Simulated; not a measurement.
Reactions of CH5InO3, SMILES `C[O][In]([OH])[OH]`.

Gas-phase electronic energies from the program, PBE0-D4/def2-TZVP geometries. CCSD(T)/CBS is the MP2 limit (def2-TZVPP, def2-QZVPP) plus CCSD(T) − MP2 in def2-TZVPP, frozen cores. This one scheme is used for every species, atoms too. DFT in def2-TZVPP. B3LYP here is the variant with VWN-RPA as its local correlation; programs differ in this. No spin–orbit coupling; open shells (•) take unrestricted orbitals. Spin–orbit coupling would lower the free atoms: a little for C, O; strongly for In. def2 core potentials past Kr. For Br, In, Mg outer-core shells are correlated without core-valence functions, so the limit isn't a true one: a few kJ/mol of doubt a bond, and 10 to 20 or more in all where bonds break to atoms. Scalar relativity is left out up to krypton. Each species was taken in one conformer, which may not be the lowest.

```
                                                                               reaction  B3LYP-D4 (eV)  r2SCAN-D4 (eV)  MP2/CBS(def2) (eV)  ωB97X-V (eV)  CCSD(T)/CBS(def2) (eV)
        `C[O][In]([OH])[OH]` + `[NH2][Zn][SH]` → `[OH][In]([OH])[SH]` + `C[O][Zn][NH2]`          -0.10           -0.09               -0.06         -0.07                   -0.04
                        `C[O][In]([OH])[OH]` → `[CH2]` (triplet) + `[OH][In]([OH])[OH]`           3.83            3.64                3.91          3.99                    3.84
`C[O][In]([OH])[OH]` + `O[SiH](Br)O[SiH3]` → `[OH][In]([OH])[O][SiH3]` + `CO[SiH](O)Br`          -0.03           -0.06               -0.08         -0.07                   -0.07
                                          `C[O][In]([OH])[OH]` → C• + 5 H• + In• + 3 O•          35.54           35.92               37.24         35.97                   36.28
                   `C[O][In]([OH])[OH]` + `O[SiH3]` → `[OH][In]([OH])[O][SiH3]` + CH₃OH          -0.20           -0.21               -0.24         -0.23                   -0.25
                              `C[O][In]([OH])[OH]` + HCl → `[OH][In]([OH])[Cl]` + CH₃OH          -1.00           -1.01               -0.97         -1.01                   -0.96
          `C[O][In]([OH])[OH]` + `C[O][Mg][Br]` → `[OH][In]([OH])[Br]` + `C[O][Mg][O]C`          -0.26           -0.22               -0.25         -0.20                   -0.22
                                `C[O][In]([OH])[OH]` + H₂S → `C[O][In]([OH])[SH]` + H₂O          -0.70           -0.72               -0.75         -0.67                   -0.72
                              `C[O][In]([OH])[OH]` + H₂S → `[OH][In]([OH])[SH]` + CH₃OH          -0.76           -0.79               -0.78         -0.75                   -0.75
                     `C[O][In]([OH])[OH]` + `O[SiH3]` → `C[O][In]([OH])[O][SiH3]` + H₂O          -0.17           -0.15               -0.21         -0.16                   -0.22
```

Largest T1 diagnostic: 0.017, for `[OH][In]([OH])[OH]`.

Wall times of runs on species here (2 to 13 atoms): PBE0-D4/def2-TZVPP single point (20 runs), 0.2 to 12 s each on 2 to 4 threads; r2SCAN-D4/def2-TZVPP single point (20 runs), 0.45 to 15 s each on 2 to 4 threads; wB97X-V/def2-TZVPP single point (20 runs), 0.45 to 27 s each on 2 to 4 threads; MP2/def2-QZVPP single point (10 runs), 4.1 to 24 s each on 2 to 4 threads, plus one NVIDIA H100 GPU for 4 of the runs; CCSD(T)/def2-QZVPP single point (8 runs), 0.95 to 87 s each on 2 threads, plus one NVIDIA H100 GPU for 3 of the runs; PBE0-D4/def2-TZVP vibrational analysis (14 runs), 0.8 s to 4.6 min each on 2 to 4 threads. They ran on various AMD EPYC and Arm Neoverse processors (where recorded). Some hosts and some GPUs were shared, and the program was a development build.
